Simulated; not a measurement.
Values are calculated unless marked as measured or tabulated.
Es LXII, configuration [Kr] 4f2 (not the ground configuration). Code: a radial shooting solver on a logarithmic mesh with Libxc functionals. Model: Dirac Kohn-Sham, BP86, spin-unpolarised, spherical densities, point nucleus; open shells fill j = l - 1/2 first.

Normalised radial functions P(r) = r R(r) (large component), r in bohr:

r	4s1/2
0.0007237	0.3423
0.001037	0.4210
0.001475	0.5059
0.002114	0.5934
0.003006	0.6645
0.004309	0.6949
0.006127	0.6424
0.008781	0.4523
0.01249	0.0934
0.0179	-0.4237
0.02545	-0.9005
0.03648	-0.9806
0.05186	-0.2970
0.07434	0.9466
0.1057	1.4345
0.1515	0.0018
0.2154	-2.0088
0.3088	-2.0644
0.4391	-0.7372
0.6293	-0.0768
0.8948	-0.0018

4s1/2: eigenvalue -4880.2 eV, 3 radial nodes at r = 0.0134, 0.0568, 0.152 bohr, <r> = 0.261 bohr, 90 % of the charge inside 0.371 bohr.

Run time: the calculation behind this took 0.14 s of wall time on one thread (processor not recorded).
